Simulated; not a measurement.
Results of a calculation; reference values are marked as such.
Dy3+, configuration [Xe] 4f9. Code: a radial shooting solver on a logarithmic mesh with Libxc functionals. Model: Dirac Kohn-Sham, LDA (Slater exchange, Perdew-Wang correlation), spin-unpolarised, spherical densities, point nucleus; open shells fill j = l - 1/2 first.

Normalised radial functions P(r) = r R(r) (large component), r in bohr:

| r | 4d3/2 | 5s1/2 | 5p1/2 |
|---|---|---|---|
| 0.0008725 | 0.0000 | 0.0423 | 0.0030 |
| 0.001154 | 0.0000 | 0.0529 | 0.0041 |
| 0.001527 | 0.0001 | 0.0658 | 0.0057 |
| 0.002021 | 0.0001 | 0.0811 | 0.0080 |
| 0.002653 | 0.0002 | 0.0980 | 0.0113 |
| 0.00351 | 0.0005 | 0.1172 | 0.0162 |
| 0.004644 | 0.0009 | 0.1368 | 0.0235 |
| 0.006145 | 0.0018 | 0.1544 | 0.0344 |
| 0.008066 | 0.0037 | 0.1656 | 0.0496 |
| 0.01067 | 0.0075 | 0.1650 | 0.0719 |
| 0.01412 | 0.0153 | 0.1443 | 0.1021 |
| 0.01868 | 0.0306 | 0.0950 | 0.1405 |
| 0.02472 | 0.0598 | 0.0125 | 0.1836 |
| 0.03245 | 0.1110 | -0.0936 | 0.2206 |
| 0.04293 | 0.2002 | -0.2038 | 0.2349 |
| 0.0568 | 0.3386 | -0.2645 | 0.1976 |
| 0.07516 | 0.5245 | -0.2127 | 0.0842 |
| 0.09865 | 0.7142 | -0.0265 | -0.0931 |
| 0.1305 | 0.8242 | 0.2373 | -0.2772 |
| 0.1727 | 0.7043 | 0.3843 | -0.3315 |
| 0.2285 | 0.2465 | 0.2178 | -0.1441 |
| 0.2999 | -0.4573 | -0.2090 | 0.2155 |
| 0.3969 | -1.1468 | -0.5507 | 0.4910 |
| 0.5251 | -1.4326 | -0.3811 | 0.3664 |
| 0.6948 | -1.2112 | 0.2634 | -0.1557 |
| 0.912 | -0.7437 | 0.8697 | -0.7120 |
| 1.207 | -0.3188 | 1.0425 | -0.9734 |
| 1.597 | -0.0917 | 0.7669 | -0.8338 |
| 2.112 | -0.0162 | 0.3697 | -0.4901 |
| 2.773 | -0.0016 | 0.1165 | -0.1989 |
| 3.669 | -0.0001 | 0.0203 | -0.0486 |
| 4.854 | 0.0000 | 0.0017 | -0.0064 |

4d3/2: eigenvalue -189.17 eV, 1 radial node at r = 0.253 bohr, <r> = 0.602 bohr, 90 % of the charge inside 0.905 bohr. 5s1/2: eigenvalue -78.418 eV, 4 radial nodes at r = 0.0256, 0.102, 0.265, 0.627 bohr, <r> = 1.27 bohr, 90 % of the charge inside 1.83 bohr. 5p1/2: eigenvalue -57.512 eV, 3 radial nodes at r = 0.0863, 0.257, 0.647 bohr, <r> = 1.42 bohr, 90 % of the charge inside 2.07 bohr.

Time and hardware: the calculation behind this took 0.15 s of wall time on one thread (processor not recorded).
